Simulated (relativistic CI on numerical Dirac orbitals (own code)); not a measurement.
**One change at a time: Fl LXIX**

Base calculation: Dirac-Coulomb-Breit CI, orbitals from a KLI potential per configuration, model QED (radiative potential, 1s self-energy scaled to tabulated hydrogen-like ionisation energies up to Z = 110 and extrapolated), unscaled Slater integrals.

CI space (outside the closed core [Ar] 3d10): 4s2 4p6 4d10, 4s2 4p6 4d9 4f, 4s2 4p5 4d10 4f, 4s 4p6 4d10 4f, 4s2 4p6 4d9 5s, 4s2 4p6 4d9 5p, 4s2 4p6 4d9 5d, 4s2 4p5 4d10 5s, 4s2 4p6 4d9 5f, 4s2 4p6 4d9 5g, 4s2 4p5 4d10 5p, 4s2 4p6 4d9 6s, 4s2 4p5 4d10 5d, 4s2 4p6 4d9 6p, 4s 4p6 4d10 5s, 4s2 4p5 4d10 5f, 4s2 4p6 4d9 6d, 4p6 4d10 4f2, 4p6 4d9 4f3, 4p5 4d10 4f3, 4p6 4d9 4f2 5s, 4p6 4d9 4f2 5p, 4p6 4d9 4f2 5d. Double excitations out of closed p, d and f shells are left out; levels of such configurations are missing from the list, as are those of other unlisted configurations, and high levels can miss mixing partners. These lack a partner that the ground configuration has and come out too high: 4s2 4p5 4d10 5s, 4s2 4p6 4d9 5f, 4s2 4p6 4d9 5g, 4s2 4p5 4d10 5p, 4s2 4p6 4d9 6s.

Variants: (1) configuration mixing switched off. Shifts of the energy above 4s2 4p6 4d10 1S_0, in eV, for the lowest level and the first level of each name with at least 55 % of one term (blank where a level changes its place among those of its configuration and J or its character, or is not in the variant):

```
               Level     Base   Δ(1)
   4s2 4p6 4d10 1S_0     0.00   0.00
4s2 4p6 4d9 4f 3P°_0   386.55  -0.71
4s2 4p6 4d9 4f 3P°_1   393.90  -0.71
4s2 4p6 4d9 4f 3H°_6   447.41  -0.72
4s2 4p6 4d9 4f 3F°_4   457.20  -0.66
4s2 4p6 4d9 4f 3G°_5   460.36  -0.72
4s2 4p6 4d9 4f 3H°_4   560.75  -0.72
4s2 4p6 4d9 4f 3G°_3   574.72  -0.72
4s2 4p6 4d9 4f 1P°_1   615.33  -0.54
4s2 4p5 4d10 4f 3D_1   929.85  -0.33
4s2 4p5 4d10 4f 3G_5   986.35  -0.59
4s2 4p5 4d10 4f 3F_4   998.63  -0.63
4s2 4p5 4d10 4f 1D_2   999.79  -0.58
 4s2 4p6 4d9 5s 3D_3  1275.75  -0.42
```

At this charge energies of transitions that change n are usually good to better than 1 %, and those within a shell (Δn = 0) to a few per cent.

Ionisation energy from the two ground configurations alone: base 5114.3 eV.

LS names give the leading component of a level, which can be under half, so a name can repeat, a term be missing and a line seem to break the LS rules.

Of two timed runs behind this, the shorter took 3.9 s of wall time and the longer 4 s, on one thread of Arm Neoverse V1. The hosts were shared, so the times are rough.
